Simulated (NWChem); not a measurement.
System: C₂H₄F₂OSi; SMILES F[SiH2][C@@H](F)C=O

NWChem input:

```
start job
memory heap 200 mb stack 900 mb global 1100 mb
geometry units angstroms noautoz
  O     -1.043773    -2.203398     0.331963
  C     -0.924953    -1.205922    -0.321567
  C      0.365828    -0.467483    -0.511882
  F      1.428388    -1.155768     0.019475
  Si     0.376021     1.241005     0.348113
  F     -0.818037     2.123323    -0.314866
  H     -1.793671    -0.717370    -0.838165
  H      0.518807    -0.315426    -1.599091
  H      0.113444     1.073080     1.799284
  H      1.680425     1.897261     0.079973
end
basis spherical
  * library def2-svp
end
dft
  xc bhlyp
  iterations 150
  vectors input atomic output neutral.movecs
end
task dft energy
charge 1
dft
  odft
  mult 2
  vectors input atomic output cation.movecs
end
task dft energy
```

All runs use the structure optimised with PBE0/def2-SVP.

Ions are spin-unrestricted doublets at the neutral geometry; other ion states weren't tried.

Question: Give the results of this calculation. (BHandHLYP/def2-SVP, vertical spin-unrestricted ions.) Quantities: vertical ionisation energy, ΔSCF (eV); −ε(HOMO) (eV).

Answer: 
```yaml
vertical ionisation energy, ΔSCF (eV): 10.23
"−ε(HOMO) (eV)": 9.35
```
